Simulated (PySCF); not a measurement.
# Relatives of 4-(trifluoromethyl)benzyl alcohol: gas-phase deprotonation enthalpies (298 K, kJ/mol) at the best site tried

These are calculated values, ωB97X-D3(BJ)/ma-def2-SVP in PySCF (grid level 2) at geometries from PBE0-D3(BJ)/ma-def2-SVP. ωB97X-D3(BJ) is ωB97X-V with D3(BJ) in place of VV10. Enthalpies at 298.15 K use unscaled GFN2-xTB harmonic frequencies. These were taken at the GFN2-xTB minima.

Starting point: 4-(trifluoromethyl)benzyl alcohol, `OCc1ccc(C(F)(F)F)cc1` (C8H7F3O), 1511 (`[O-]Cc1ccc(C(F)(F)F)cc1`).

```jsonl
{"molecule": "1,4-bis(trifluoromethyl)benzene, FC(F)(F)c1ccc(C(F)(F)F)cc1 (C8H4F6)", "value": "1581", "change": "69", "site or products": "FC(F)(F)c1[c-]cc(C(F)(F)F)cc1"}
{"molecule": "4-fluoroanisole, COc1ccc(F)cc1 (C7H7FO)", "value": "1630", "change": "119", "site or products": "COc1c[c-]c(F)cc1, site undecided"}
```

Gas phase, one low conformer a species, no spin-orbit coupling; the best conformer of a species may have been missed, which can turn small differences round.

Task: How does the value change on going from the starting point to 4-methylbenzotrifluoride, `Cc1ccc(C(F)(F)F)cc1` (C8H7F3)?

Result: It rises by 35 to 1547 (`[CH2-]c1ccc(C(F)(F)F)cc1`).

Differences come from unrounded values, so a last digit can differ from that of the printed terms.

Cost: 4 timed runs behind this (inputs of 16 to 19 atoms) took 10 to 37 min of wall time each, on one thread of Arm Neoverse V1 or Intel Xeon Platinum 8488C. The hosts were shared with other jobs.
